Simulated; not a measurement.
Input file for Al(H)2(Me)(MeCN) (C3H8AlN), SMILES N#CC.[CH3][AlH2] (of its parts, which are bonded in the computed structure), neutral, multiplicity 1, PBE-D3(BJ)/def2-SVP.

Input:
```yaml
crystal:
  periodic: [false, false, false]
  atoms:
    - {symbol: Al, position_ang: [-1.52859400, 0.48059097, 0.26220927]}
    - {symbol: H, position_ang: [-2.13555267, -0.58785818, 1.29021177]}
    - {symbol: H, position_ang: [-2.20228992, 0.54793202, -1.18984131]}
    - {symbol: C, position_ang: [-0.76769581, 2.15227555, 1.00744812]}
    - {symbol: H, position_ang: [-1.57442868, 2.83155208, 1.33745557]}
    - {symbol: H, position_ang: [-0.16762050, 2.71062411, 0.26730697]}
    - {symbol: H, position_ang: [-0.12771384, 1.97009457, 1.88881783]}
    - {symbol: C, position_ang: [2.38272181, -1.77671713, -0.88034554]}
    - {symbol: C, position_ang: [1.16139899, -1.07554925, -0.52449713]}
    - {symbol: N, position_ang: [0.19026766, -0.52132158, -0.24327998]}
    - {symbol: H, position_ang: [3.25479266, -1.22637362, -0.49633954]}
    - {symbol: H, position_ang: [2.46085083, -1.85756486, -1.97501261]}
    - {symbol: H, position_ang: [2.37326052, -2.78689282, -0.44399219]}
basis:
  gaussian:
    orbitals: def2-SVP
hamiltonian:
  xc: pbe
  dispersion: d3bj
relax: {f_tol: 0.002, max_steps: 200}
```

Program output:

```
WARN dft: RAYON_NUM_THREADS=1 ignored (pool sized by the plan → 1); use --threads N
Functional definition: PBE
integrals: 0.06 GiB planned
1303 factors; their error is unknown
mean field: 0.31 GiB planned
mean field evaluation 1: about -11298.8722 eV, gradient 7.4e1 eV
mean field evaluation 2: about -11272.2460 eV, gradient 1.2e2 eV
mean field evaluation 4: about -11312.0319 eV, gradient 1.4e1 eV
mean field evaluation 8: about -11312.5273 eV, gradient 2.6e-1 eV
mean field evaluation 16: about -11312.4751 eV, gradient 1.0e-4 eV
mean field -11312.47506006 eV, -415.7257905861 hartree, gradient 3.9e-5 eV, S^2 0.000000; 0 other end points of the search recorded, 0 dependent functions left out
the calculation of the forces begins
reference -11312.47510738 eV, -415.7257923253 hartree; 23, 23 occupied and 91, 91 virtual orbitals, 1303 factors
relax step   1: F+E_penalty+E_count = -11312.69869424 eV  Δ(F+E_penalty+E_count) = +0.000e0 eV  max|allowed force component| = 1.399e0 eV/Å  Δτ_max = 0.0000 Å  (27 SCF iters, accepted)
these checks for a lower state are left out or cut short: starts, cluster_reference, orbital_swaps, neighbouring_geometries, increment
integrals: 0.06 GiB planned
1303 factors; their error is unknown
mean field: 0.31 GiB planned
mean field -11312.49400972 eV, -415.7264869733 hartree, gradient 1.0e-5 eV, S^2 0.000000; 0 other end points of the search recorded, 0 dependent functions left out
the calculation of the forces begins
reference -11312.49405714 eV, -415.7264887162 hartree; 23, 23 occupied and 91, 91 virtual orbitals, 1303 factors
relax step   2: F+E_penalty+E_count = -11312.71695791 eV  Δ(F+E_penalty+E_count) = -1.826e-2 eV  max|allowed force component| = 1.295e-1 eV/Å  Δτ_max = 0.0131 Å  (31 SCF iters, accepted)
these checks for a lower state are left out or cut short: starts, cluster_reference, orbital_swaps, neighbouring_geometries, increment
integrals: 0.06 GiB planned
1303 factors; their error is unknown
mean field: 0.31 GiB planned
mean field -11312.49496953 eV, -415.7265222456 hartree, gradient 1.1e-5 eV, S^2 0.000000; 0 other end points of the search recorded, 0 dependent functions left out
the calculation of the forces begins
reference -11312.49501699 eV, -415.7265239898 hartree; 23, 23 occupied and 91, 91 virtual orbitals, 1303 factors
relax step   3: F+E_penalty+E_count = -11312.71779266 eV  Δ(F+E_penalty+E_count) = -8.348e-4 eV  max|allowed force component| = 3.521e-2 eV/Å  Δτ_max = 0.0055 Å  (24 SCF iters, accepted)
these checks for a lower state are left out or cut short: starts, cluster_reference, orbital_swaps, neighbouring_geometries, increment
integrals: 0.06 GiB planned
1303 factors; their error is unknown
mean field: 0.31 GiB planned
mean field evaluation 32: about -11312.5465 eV, gradient 2.5e-1 eV
mean field -11312.49499344 eV, -415.7265231245 hartree, gradient 2.4e-5 eV, S^2 0.000000; 0 other end points of the search recorded, 0 dependent functions left out
the calculation of the forces begins
reference -11312.49504090 eV, -415.7265248686 hartree; 23, 23 occupied and 91, 91 virtual orbitals, 1303 factors
relax step   4: F+E_penalty+E_count = -11312.71792786 eV  Δ(F+E_penalty+E_count) = -1.352e-4 eV  max|allowed force component| = 7.730e-3 eV/Å  Δτ_max = 0.0041 Å  (22 SCF iters, accepted)
these checks for a lower state are left out or cut short: starts, cluster_reference, orbital_swaps, neighbouring_geometries, increment
integrals: 0.06 GiB planned
1303 factors; their error is unknown
mean field: 0.31 GiB planned
mean field -11312.49501033 eV, -415.7265237452 hartree, gradient 2.4e-5 eV, S^2 0.000000; 0 other end points of the search recorded, 0 dependent functions left out
the calculation of the forces begins
reference -11312.49505779 eV, -415.7265254892 hartree; 23, 23 occupied and 91, 91 virtual orbitals, 1303 factors
relax step   5: F+E_penalty+E_count = -11312.71794280 eV  Δ(F+E_penalty+E_count) = -1.494e-5 eV  max|allowed force component| = 2.557e-3 eV/Å  Δτ_max = 0.0023 Å  (22 SCF iters, accepted)
these checks for a lower state are left out or cut short: starts, cluster_reference, orbital_swaps, neighbouring_geometries, increment
integrals: 0.06 GiB planned
1303 factors; their error is unknown
mean field: 0.31 GiB planned
mean field -11312.49505034 eV, -415.7265252154 hartree, gradient 2.3e-5 eV, S^2 0.000000; 0 other end points of the search recorded, 0 dependent functions left out
the calculation of the forces begins
reference -11312.49509779 eV, -415.7265269591 hartree; 23, 23 occupied and 91, 91 virtual orbitals, 1303 factors
relax step   6: F+E_penalty+E_count = -11312.71795153 eV  Δ(F+E_penalty+E_count) = -8.734e-6 eV  max|allowed force component| = 2.555e-3 eV/Å  Δτ_max = 0.0043 Å  (22 SCF iters, accepted)
these checks for a lower state are left out or cut short: starts, cluster_reference, orbital_swaps, neighbouring_geometries, increment
integrals: 0.06 GiB planned
1303 factors; their error is unknown
mean field: 0.31 GiB planned
mean field -11312.49509601 eV, -415.7265268938 hartree, gradient 2.2e-5 eV, S^2 0.000000; 0 other end points of the search recorded, 0 dependent functions left out
the calculation of the forces begins
reference -11312.49514345 eV, -415.7265286372 hartree; 23, 23 occupied and 91, 91 virtual orbitals, 1303 factors
relax step   7: F+E_penalty+E_count = -11312.71795567 eV  Δ(F+E_penalty+E_count) = -4.144e-6 eV  max|allowed force component| = 1.974e-3 eV/Å  Δτ_max = 0.0048 Å  (22 SCF iters, accepted)
integrals: 0.06 GiB planned
1303 factors; their error is unknown
mean field: 0.31 GiB planned
mean field evaluation 64: about -11312.5464 eV, gradient 2.8e-1 eV
mean field -11312.49509601 eV, -415.7265268938 hartree, gradient 2.2e-5 eV, S^2 0.000000; 1 other end points of the search recorded, 0 dependent functions left out
the calculation of the forces begins
reference -11312.49514345 eV, -415.7265286372 hartree; 23, 23 occupied and 91, 91 virtual orbitals, 1303 factors
Total energy: -11312.71800312 eV, -415.7347185788 hartree
Atom 0 at    -1.518560     0.482513     0.261289 Å, force     0.001032    -0.000155     0.000332 eV/Å
Atom 1 at    -2.127996    -0.602553     1.294403 Å, force    -0.000436    -0.000139    -0.000075 eV/Å
Atom 2 at    -2.193875     0.546329    -1.207051 Å, force    -0.000170     0.000156     0.000049 eV/Å
Atom 3 at    -0.772483     2.165517     1.014699 Å, force    -0.000177    -0.000628    -0.000709 eV/Å
Atom 4 at    -1.598287     2.833759     1.343178 Å, force    -0.000027    -0.000004     0.000008 eV/Å
Atom 5 at    -0.174954     2.738005     0.273648 Å, force     0.000080     0.000206     0.000056 eV/Å
Atom 6 at    -0.132133     1.989008     1.905050 Å, force     0.000016    -0.000128     0.000130 eV/Å
Atom 7 at     2.381912    -1.785396    -0.883869 Å, force    -0.000696     0.001722     0.000670 eV/Å
Atom 8 at     1.167716    -1.078958    -0.526963 Å, force     0.000345    -0.001974    -0.000947 eV/Å
Atom 9 at     0.187848    -0.515002    -0.241841 Å, force    -0.000390     0.001874     0.000766 eV/Å
Atom 10 at     3.267155    -1.235431    -0.506798 Å, force     0.000078     0.000005    -0.000104 eV/Å
Atom 11 at     2.458496    -1.876141    -1.985842 Å, force     0.000120    -0.000372    -0.000403 eV/Å
Atom 12 at     2.374561    -2.800858    -0.439761 Å, force     0.000226    -0.000564     0.000227 eV/Å
Dipole moment:     1.433936    -0.717004    -0.367341 e Å
```

Self-consistency was reached.
